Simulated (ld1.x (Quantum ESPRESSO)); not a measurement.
**Debugging a pseudopotential input (Pu (Z = 94), ld1.x (Quantum ESPRESSO) 7.5)**

Command:

```bash
ld1.x < Pu.in > Pu.out
```

Input:

```
&input
   title='Pu', zed=94., rel=1, dft='PBESOL', iswitch=3,
   config='[Rn] 5f5.5 6d0.5 7s2 7p0',
   nld=4, rlderiv=4.55, eminld=-2.0, emaxld=5.0, deld=0.02
 /
 &inputp
   pseudotype=2, tm=.true., lloc=0,
   nlcc=.true., rcore=0.70,
   file_pseudopw='Pu.UPF', file_wfcaegen='ae.wfc', file_wfcncgen='nc.wfc', file_beta='beta', file_chi='chi'
 /
4
7P  2  1   0.00   0.00  4.20  4.20  0.0
6D  3  2   0.50   0.00  2.45  2.45  0.0
5F  4  3   5.50   0.00  1.00  1.00  0.0
9S  1  0   2.00   0.00  3.40  3.40  0.0
 &test
   configts(1)='5f5.5 6d0.5 7s2 7p0'
 /
```

Output:

```
Program LD1 v.7.5

 %%%%%%%%%%%%%%%%%%%%%%%%%%%%%%%%%%%%%%%%%%%%%%%%%%%%%%%%%%%%%%%%%%%%%%%%%%%%%%
     Error in routine ld1_setup (4):
     no all electron for this ps
 %%%%%%%%%%%%%%%%%%%%%%%%%%%%%%%%%%%%%%%%%%%%%%%%%%%%%%%%%%%%%%%%%%%%%%%%%%%%%%

     stopping ...
```

This input was made by a single change from one that runs to its end. What was changed?

The change: label 7S replaced by a shell that config does not hold. The program refuses the input: "ld1_setup: no all electron for this ps".
